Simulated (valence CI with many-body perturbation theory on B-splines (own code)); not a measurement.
The numbers below are computed, except where a source is named.
Energy levels of Th75+

Level of theory: configuration interaction combined with many-body perturbation theory (CI+MBPT): five valence electrons over a frozen Dirac-Fock core [Ne], a basis of 11 s, 11 p, 10 d, 8 f, 5 g, 2 h functions for each j, with the one-electron correlation potential Σ1, the two-electron term Σ2, the three-electron term Σ3, Breit, model QED; selected CI, second order for the rest, scaled by the run's own slope (own B-spline code, finite nucleus).

No measured spectrum was set against this ion. As an estimate, large intervals hold to a few tenths of a per cent, small ones and those within an open d or f shell to about a per cent. Among the levels kept, up to 3300 cm⁻¹ of a level comes from second order outside the variational space, and about a tenth of that is noise between levels of different J, which matters for small intervals.

Levels 136 to 174 of 174, with energies above the lowest level, (3s^2 3p1/2^2 3p3/2) J=3/2. "Leading %" is the weight of the configuration and term that name the level; weights of strongly mixed levels are sums over their largest components and can fall short. In the jj column 3d3/2^4 stands for four electrons in 3d with j = 3/2.

```tsv
No.	Configuration	Term	J	E (Ry)	Leading %	Second component	Leading jj
136	3s3p³3d	²D°	3/2	194.48	37	10 % 3s3p³3d ²P°	3s 3p1/2 3p3/2^2 3d5/2 (87 %)
137	3s3p²3d²	⁶G	7/2	194.90	20	19 % 3s3p²3d² ⁴G	3s 3p1/2 3p3/2 3d3/2^2 (90 %)
138	3s3p³3d	²D°	3/2	195.04	27	16 % 3s3p³3d ²P°	3s 3p1/2 3p3/2^2 3d5/2 (75 %)
139	3s3p³3d	²D°	5/2	195.04	23	13 % 3s3p³3d ⁴D°	3s 3p1/2 3p3/2^2 3d5/2 (78 %)
140	3s3p²3d²	⁶F	3/2	195.19	15	14 % 3p⁴3d ⁴D	3s 3p1/2 3p3/2 3d3/2^2 (54 %)
141	3p⁴3d	²F	7/2	195.45	23	21 % 3p⁴3d ²G	3p1/2^2 3p3/2^2 3d3/2 (68 %)
142	3s²3p3d²	⁴G°	9/2	195.58	47	18 % 3s3p³3d ²G°	3s^2 3p3/2 3d3/2 3d5/2 (72 %)
143	3p⁴3d	⁴P	1/2	195.61	35	14 % 3p⁴3d ²P	3p1/2^2 3p3/2^2 3d3/2 (66 %)
144	3s²3p3d²	²H°	11/2	195.94	69	28 % 3s²3p3d² ⁴G°	3s^2 3p3/2 3d3/2 3d5/2 (96 %)
145	3p⁴3d	⁴D	5/2	195.98	23	16 % 3p⁴3d ²F	3p1/2^2 3p3/2^2 3d3/2 (67 %)
146	3s3p²3d²	²G	9/2	196.18	26	17 % 3s3p²3d² ²H	3s 3p1/2 3p3/2 3d3/2^2 (98 %)
147	3s²3p3d²	⁴F°	7/2	196.28	28	16 % 3s²3p3d² ⁴D°	3s^2 3p3/2 3d3/2 3d5/2 (68 %)
148	3s²3p3d²	²G°	7/2	196.83	39	19 % 3s²3p3d² ⁴D°	3s^2 3p3/2 3d3/2 3d5/2 (93 %)
149	3s²3p3d²	⁴D°	5/2	196.85	41	26 % 3s²3p3d² ⁴P°	3s^2 3p3/2 3d3/2 3d5/2 (82 %)
150	3s²3p3d²	²F°	5/2	196.95	19	17 % 3s²3p3d² ⁴P°	3s^2 3p3/2 3d3/2 3d5/2 (79 %)
151	3p⁴3d	²D	3/2	196.97	34	10 % 3p⁴3d ⁴F	3p1/2^2 3p3/2^2 3d3/2 (54 %)
152	3s²3p3d²	⁴D°	3/2	197.13	29	23 % 3s²3p3d² ²D°	3s^2 3p3/2 3d3/2 3d5/2 (73 %)
153	3s²3p3d²	²S°	1/2	197.67	25	18 % 3s²3p3d² ⁴P°	3s^2 3p3/2 3d3/2 3d5/2 (65 %)
154	3s3p²3d²	⁴F	3/2	198.39	22	11 % 3s3p²3d² ⁴P	3s 3p1/2 3p3/2 3d3/2^2 (87 %)
155	3s²3p3d²	²G°	7/2	198.54	34	14 % 3s²3p3d² ²F°	3s^2 3p3/2 3d3/2 3d5/2 (82 %)
156	3s3p²3d²	⁴G	5/2	198.58	26	19 % 3s3p²3d² ²F	3s 3p1/2 3p3/2 3d3/2^2 (97 %)
157	3p⁴3d	²D	3/2	198.91	14	12 % 3s3p²3d² ⁴P	3s 3p1/2 3p3/2 3d3/2^2 (63 %)
158	3s²3p3d²	²G°	9/2	198.92	65	16 % 3s²3p3d² ²H°	3s^2 3p3/2 3d3/2 3d5/2 (88 %)
159	3s3p²3d²	²G	7/2	199.08	28	26 % 3s3p²3d² ⁴H	3s 3p1/2 3p3/2 3d3/2^2 (96 %)
160	3s²3p3d²	⁴D°	5/2	199.10	28	22 % 3s²3p3d² ²D°	3s^2 3p3/2 3d3/2 3d5/2 (74 %)
161	3s3p²3d²	⁴G	5/2	199.25	20	13 % 3s3p²3d² ⁶D	3s 3p1/2 3p3/2 3d3/2^2 (96 %)
162	3s3p²3d²	⁴D	3/2	199.37	25	17 % 3s3p²3d² ⁶D	3s 3p1/2 3p3/2 3d3/2^2 (94 %)
163	3s²3p3d²	²D°	3/2	199.43	50	11 % 3s²3p3d² ⁴F°	3s^2 3p3/2 3d3/2 3d5/2 (89 %)
164	3s²3p3d²	⁴S°	3/2	199.78	26	12 % 3s²3p3d² ²P°	3s^2 3p3/2 3d3/2 3d5/2 (69 %)
165	3s3p²3d²	⁴P	1/2	199.88	33	23 % 3s3p²3d² ⁶D	3s 3p1/2 3p3/2 3d3/2^2 (85 %)
166	3s3p²3d²	⁴D	7/2	200.06	11	9 % 3s3p²3d² ⁴F	3s 3p1/2 3p3/2 3d3/2^2 (78 %)
167	3s3p²3d²	²D	5/2	200.07	24	18 % 3s3p²3d² ⁴P	3s 3p1/2 3p3/2 3d3/2^2 (96 %)
168	3s²3p3d²	²P°	1/2	200.18	71	18 % 3s²3p3d² ⁴D°	3s^2 3p3/2 3d3/2 3d5/2 (93 %)
169	3s²3p3d²	²F°	5/2	200.20	66	13 % 3s²3p3d² ²D°	3s^2 3p3/2 3d3/2 3d5/2 (86 %)
170	3s3p²3d²	²D	3/2	201.71	11	10 % 3s²3d³ ²D	3s 3p1/2 3p3/2 3d3/2^2 (64 %)
171	3s3p²3d²	²P	1/2	202.13	35	21 % 3s3p²3d² ⁴D	3s 3p1/2 3p3/2 3d3/2^2 (97 %)
172	3s3p²3d²	²F	5/2	203.39	30	20 % 3s3p²3d² ⁴G	3s 3p1/2 3p3/2 3d3/2^2 (90 %)
173	3s3p²3d²	²D	3/2	203.66	30	14 % 3s3p²3d² ⁴F	3s 3p1/2 3p3/2 3d3/2^2 (87 %)
174	3s3p²3d²	²P	1/2	204.02	32	23 % 3s3p²3d² ⁴D	3s 3p1/2 3p3/2 3d3/2^2 (92 %)
```

Where two levels of one J and parity lie close, their mixing, g and order are uncertain.

The run behind this took 2.8 min of wall time on one thread of Arm Neoverse V1. The host was shared, so the time is rough.
